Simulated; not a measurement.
`C[O][Zr]([OH])([OH])[OH]`, charge 0, multiplicity 1.

Task: Give a relaxed structure at PBE0-D4/def2-TZVP. (Estimate.)

Result: The calculation gave: 
```xyz
12

C    -0.575   -2.247    0.254
O    -0.234   -0.913    0.104
Zr    0.239    0.935   -0.106
O    -1.245    2.032    0.467
O     1.794    1.313    0.977
O     0.632    1.277   -1.967
H    -1.562   -2.346    0.720
H     0.155   -2.766    0.886
H    -0.604   -2.753   -0.718
H    -2.046    2.544    0.500
H     2.379    1.547    1.690
H     1.066    1.376   -2.807
```
Point group C3.
This is one stationary point; other conformers may exist.

Wall time of a run on this molecule: PBE0-D4/def2-TZVP vibrational analysis, 3.7 min. It ran on 4 threads of Arm Neoverse V2. Shared host; development build.
